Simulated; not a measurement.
Series NiX2(NCMe)2: PBE0-D4/def2-SVP single points on relaxed structures, gas phase. Core potentials for I, no spin–orbit coupling. HOMO and LUMO are taken over both spins. Binding counts from free atoms in the multiplicity of their measured ground term, without zero-point energy. Singlets are spin-restricted. Names give formal oxidation states. The structures are stationary points that may keep the symmetry of their start. Remarks come from the PBE and PBE0 runs and from stability tests at other levels; not every state was tested.

```
                         species  atoms    state            geometry  HOMO (eV)  LUMO (eV)  gap (eV)  binding per atom (eV)  point group (within 0.1 Å)                        remarks
trans-NiCl2(NCMe)2 (C4H6Cl2N2Ni)     15  singlet   B3LYP-D4/def2-SVP      -6.04      -1.40      4.63                   4.23                           –        restricted SCF unstable
    cis-NiMe2(NCMe)2 (C6H12N2Ni)     21  singlet  r2SCAN-D4/def2-SVP      -4.86       0.06      4.92                   4.17                           –  restricted SCF unstable in HF
```

(1) Estimate the rows for NiI2(NCMe)2 (C4H6I2N2Ni) (triplet, r2SCAN-D4/def2-SVP geometry).

(1) 
```json
{"species": "NiI2(NCMe)2 (C4H6I2N2Ni)", "atoms": "15", "state": "triplet", "geometry": "r2SCAN-D4/def2-SVP", "HOMO (eV)": "-5.73", "LUMO (eV)": "-2.36", "gap (eV)": "3.36", "binding per atom (eV)": "4.15", "point group (within 0.1 Å)": "–", "remarks": "singlet lower at PBE"}
```

The gap (eV) runs from 3.36 (NiI2(NCMe)2) to 4.92 (cis-NiMe2(NCMe)2).

Time and hardware: 9 of the runs behind this (inputs of 15 to 21 atoms) took 2.4 to 59 s of wall time each (median 16 s), on 2 to 4 threads of AMD EPYC 7R13 or Intel Xeon 6975P-C, plus one NVIDIA H100 GPU for 2 of the runs. The hosts and some GPUs were shared, so the times are rough. The program was a development build.
